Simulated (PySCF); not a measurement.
Species: C2H8BFGe.
SMILES: `[BH2][Ge@@H]([CH3])[CH2]F`

Torsions of this conformer, `[BH2:1][Ge@@H:2]([CH3:3])[CH2:4][F:5]`: B1–Ge2–C4–F5 -50°.

The closed-shell ground state was solved at several levels (PySCF, density fitting, gas phase). The structure is a single GFN2-xTB conformer in the gas phase; no vibrational or solvent corrections. GFN2-xTB frequencies show an imaginary mode (48i cm⁻¹), so this geometry is no minimum at that level. The calculation is non-relativistic and has no spin–orbit coupling, an omission that weighs most on germanium.

```csv
level,basis functions,HOMO (eV),LUMO (eV),gap (eV),dipole (D)
PBE0/def2-SVPD,185,-7.95,-2.52,5.43,1.29
PBE0/pcSseg-1,149,-7.89,-2.52,5.37,1.29
```

Task: What might B3LYP/pcJ-1 (pcSseg-1 on Ge) (229 basis functions) give for the same quantities?

Result: HOMO -7.66 eV, LUMO -2.72 eV, gap 4.94 eV, dipole 1.28 D.

Task: Over all these levels, which gives the widest orbital gap and which the narrowest?

Result: PBE0/def2-SVPD (global hybrid, 25 % exact exchange) has the widest, 5.43 eV, and B3LYP/pcJ-1 (pcSseg-1 on Ge) (global hybrid, 20 % exact exchange) the narrowest, 4.94 eV. Functional and basis both differ between the two, so the spread mixes both effects.

Task: How far do the dipole and the HOMO energy spread over the levels?

Result: The dipole runs from 1.28 to 1.29 D (mean 1.29 D) and the HOMO from -7.95 to -7.66 eV.

Time and hardware: 3 timed runs behind this (inputs of 13 atoms) took 39 to 87 s of wall time each, on one thread of Arm Neoverse N1. Among them: PBE0/pcSseg-1 NMR shielding, 39 s; TDDFT PBE0/def2-SVPD, 45 s. Each time covers all that its run computed. The hosts were shared with other jobs.
